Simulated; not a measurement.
Q: All-electron atom: Pa I in [Rn] 5f2 6d1 7s2 (the NIST ground configuration). All-electron calculation, scalar-relativistic Kohn-Sham, LDA (Slater exchange, VWN5 correlation), spin-polarised, spherical densities, finite nucleus; open shells are filled with parallel spins first (spin-orbit coupling, left out, can overturn this in heavy ions); Fermi nuclear charge, rms radius 5.6995 fm. Program: a radial shooting solver on a logarithmic mesh with Libxc functionals. Some entries of the table are withheld. Estimate them.

| orbital | occ. | eigenvalue (eV) | <r> (bohr) | <1/r> (bohr^-1) |
|---|---|---|---|---|
| 1s down | 1 | -112804.7 | 0.01389 | 120.1 |
| 1s up | 1 | -112804.7 | 0.01389 | 120.1 |
| 2s up | 1 | -21007.34 | 0.05831 | 28.31 |
| 2s down | 1 | -21007.32 | 0.05831 | 28.31 |
| 2p up | 3 | -17537.43 | 0.05414 | 23.81 |
| 2p down | 3 | -17537.42 | 0.05414 | 23.81 |
| 3s up | 1 | -5283.357 | 0.1504 | 10.45 |
| 3s down | 1 | -5283.207 | 0.1504 | 10.45 |
| 3p up | 3 | -4316.853 | 0.1543 | 9.178 |
| 3p down | 3 | -4316.699 | 0.1543 | 9.178 |
| 3d up | 5 | -3459.587 | 0.1403 | 8.529 |
| 3d down | 5 | -3459.460 | 0.1403 | 8.529 |
| 4s up | 1 | -1335.027 | 0.3262 | 4.558 |
| 4s down | 1 | -1334.906 | 0.3262 | 4.557 |
| 4p up | 3 | -1018.899 | 0.3509 | 4.021 |
| 4p down | 3 | -1018.788 | 0.3509 | 4.021 |
| 4d up | 5 | -694.7610 | 0.3644 | 3.632 |
| 4d down | 5 | -694.6395 | 0.3644 | 3.632 |
| 4f up | 7 | -349.1738 | 0.3623 | 3.287 |
| 4f down | 7 | -349.0058 | 0.3622 | 3.287 |
| 5s up | 1 | -294.4460 | 0.6821 | 2.047 |
| 5s down | 1 | -293.8896 | 0.6816 | 2.049 |
| 5p up | 3 | -197.1258 | 0.7682 | 1.767 |
| 5p down | 3 | -196.4074 | 0.7675 | 1.769 |
| 5d up | 5 | -93.4795 | 0.9076 | 1.457 |
| 5d down | 5 | -92.5685 | 0.9062 | 1.459 |
| 6s up | 1 | -46.2743 | 1.508 | 0.8730 |
| 6s down | 1 | -45.1110 | 1.509 | 0.8725 |
| 6p up | 3 | -22.9614 | 1.862 | 0.6942 |
| 6p down | 3 | -21.8675 | 1.867 | 0.6921 |
| 7s up | 1 | -4.5162 | 4.054 | 0.3091 |
| 7s down | 1 | -4.0036 | 4.191 | 0.2985 |
| 5f up | 2 | -2.9248 | 1.603 | 0.8540 |
| 6d up | 1 | -2.7936 | 3.252 | 0.3981 |
| 6d down | 0 | -2.0729 | 3.448 | 0.3792 |
| 5f down | 0 | -1.8400 | 1.635 | 0.8474 |
| 7p up | 0 | -1.3262 | (1) | 0.2103 |
| 7p down | 0 | -1.1043 | (2) | 0.1988 |

A: 
(1) 7p up <r> (bohr): 5.901
(2) 7p down <r> (bohr): 6.217

Time and hardware: the run behind this needed 0.26 s of wall time on one thread (processor not recorded).
